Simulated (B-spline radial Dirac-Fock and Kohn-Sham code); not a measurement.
**X-ray lines that fill the 2p1/2 vacancy in Sg⁶⁺**

System: Sg⁶⁺, 1s2 2s2 2p6 3s2 3p6 3d10 4s2 4p6 4d10 4f14 5s2 5p6 5d10 5f14 6s2 6p6 (predicted ground configuration).

Input file task.json (cfg lists n, l and occupation; rrms is the nuclear radius in fm):

```json
{"items": [{
  "Z": 106,
  "q": 6,
  "cfg": [[1, 0, 2], [2, 0, 2], [2, 1, 6], [3, 0, 2], [3, 1, 6], [3, 2, 10], [4, 0, 2], [4, 1, 6], [4, 2, 10], [4, 3, 14], [5, 0, 2], [5, 1, 6], [5, 2, 10], [5, 3, 14], [6, 0, 2], [6, 1, 6]],
  "A": 269,
  "rrms": 5.9666,
  "do": ["binding", "quiet", "decay"],
  "holes": ["K", "L1", "L2", "L3", "M1", "M2", "M3", "M4", "M5", "N1", "N2", "N3", "N4", "N5", "N6", "N7"]
}]}
```

Run with: `python xray_run.py task.json out`

Level of theory: one-electron (LDA, Dirac) transition rates at Dirac-Fock energies; an atomic code on a B-spline grid.

```csv
line,multipole,energy (eV),width (meV),share (%)
L2-L3,M1,7869.1,2.63,0.0307
Lη (L2-M1),E1,23058.6,188,2.19
L2-M3,E2,25427.0,12.3,0.143
Lβ1 (L2-M4),E1,26151.1,6300,73.4
Lγ5 (L2-N1),E1,29341.8,54.1,0.631
L2-N3,E2,30098.2,4.13,0.0481
Lγ1 (L2-N4),E1,30447.8,1600,18.6
L2-N6,E2,30999.3,13.9,0.161
L2-O1,E1,31185.4,15.8,0.184
Lγ6 (L2-O4),E1,31569.5,379,4.42
L2-P1,E1,31694.5,3.55,0.0414
L2-O6,E2,31757.4,2.64,0.0308
```

The listed lines hold 100.0 % of the radiative rate. The radiative width is 8.58 eV in the length form and 8.83 eV in the velocity form; the two differ because the transition energies are not eigenvalue differences of the potential that gave the orbitals.

Values without a named source are computed, but for edge energies of neutral atoms, which are taken from tables.
